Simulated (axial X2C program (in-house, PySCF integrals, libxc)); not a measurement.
**Spin–orbit effects down a group: molecules with Cl, CCSD**

All values come from calculations with an in-house relativistic program for diatomic molecules, spin-free (one-electron X2C) or two-component (2c: spin–orbit coupling with atomic mean-field Coulomb and Gaunt terms, which also bring small scalar terms), in Dyall basis sets with cores contracted in-house; open shells are unrestricted.

Basis sets: At dyall-cv3z, Br dyall-cv3z, Cl dyall-av3z, I dyall-cv3z, Ts dyall-cv3z. Frozen shells (counts by l): BrCl Br 3s2p1d, Cl 2s1p, 14 electrons correlated; ICl I 4s3p2d, Cl 2s1p, 14 electrons correlated; AtCl At 5s4p3d1f, Cl 2s1p, 14 electrons correlated; TsCl Ts 6s5p3d2f, Cl 2s1p, 24 electrons correlated. Coupled cluster in natural virtuals with an MP2 remainder. Where the outer core of a metal is frozen, bonds come out longer and ionisation energies lower. Frozen cores can differ along the series, which adds to the trend.

```tsv
molecule	spin-free state	Re (Å)	ωe (cm⁻¹)	De (eV)	2c state	Re 2c (Å)	ωe 2c (cm⁻¹)	De 2c (eV)
BrCl	M_S = 0, Λ = 0	2.154	444.7	2.07	Ω = 0	2.156	442.3	1.91
ICl	M_S = 0, Λ = 0	2.336	392.4	2.12	Ω = 0	2.345	382.6	1.85
AtCl	M_S = 0, Λ = 0	2.429	361.4	2.05	Ω = 0	2.491	319.9	1.71
TsCl	M_S = 0, Λ = 0	2.525	344.2	2.15	Ω = 0	2.676	283.7	2.26
```

**Question.** Work out the shifts from the spin-free to the two-component result.

**Answer.** 

```tsv
molecule	2c state	ΔRe (Å)	Δωe (cm⁻¹)	ΔDe (eV)
BrCl	Ω = 0	0.002	-2.4	-0.16
ICl	Ω = 0	0.009	-9.8	-0.27
AtCl	Ω = 0	0.062	-41.5	-0.34
TsCl	Ω = 0	0.151	-60.5	0.11
```

Shifts of one unit in the last digit are rounding.

Each entry is the lowest single determinant of a limited PBE0 search at one distance. De goes to single-determinant-based atoms at the same level (for ions the charge split of lowest energy) and is withheld (n/a) where an atom does not fit its ground term or J level. Main or longest-lived isotopes.

Cost: 8 timed runs behind this (inputs of 2 atoms) took 32 s to 4.9 min of wall time each (median 48 s), on one thread of various Arm Neoverse and Intel Xeon processors. The hosts were shared with other jobs, which can slow a run.
